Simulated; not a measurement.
The input (input.yaml):

```yaml
crystal:
  periodic: [false, false, false]
  atoms:
    - { symbol: Al, position_ang: [0.0, 0.0, 0.0] }
    - { symbol: O, position_ang: [0.0, 0.0, 2.13] }
    - { symbol: H, position_ang: [-0.9095, -0.2814, 2.4671] }
    - { symbol: O, position_ang: [1.5415, 0.0, -0.89] }
    - { symbol: H, position_ang: [1.8414, -0.9519, -1.0449] }
    - { symbol: H, position_ang: [-1.351, 0.0, -0.78] }
    - { symbol: F, position_ang: [0.0892, 1.8864, 0.6275] }
    - { symbol: H, position_ang: [0.0593, 1.2535, 1.7062] }
basis:
  gaussian: { orbitals: def2-SVP }
hamiltonian:
  xc: blyp
relax:
  f_tol: 0.15
  max_steps: 25
  restrain:
    - { distance: [0, 6], at: 1.69, k: 30.0 }
    - { distance: [7, 1], at: 1.01, k: 30.0 }
    - { distance: [0, 1], at: 2.98, k: 30.0 }
    - { distance: [7, 6], at: 2.12, k: 30.0 }
```

Run as:

```bash
$ dft run input.yaml --threads 1 --pin off --max-ram 2048MiB --backend cpu --events-out ev --progress --plain --runs-dir out
```

Hardware: 1 thread of Arm Neoverse V2, with other jobs on the host.

**Question.** Roughly how long does this run take, and how much memory?

**Answer.** 20 s, with a peak of 0.13 GiB, for 9 ionic steps.
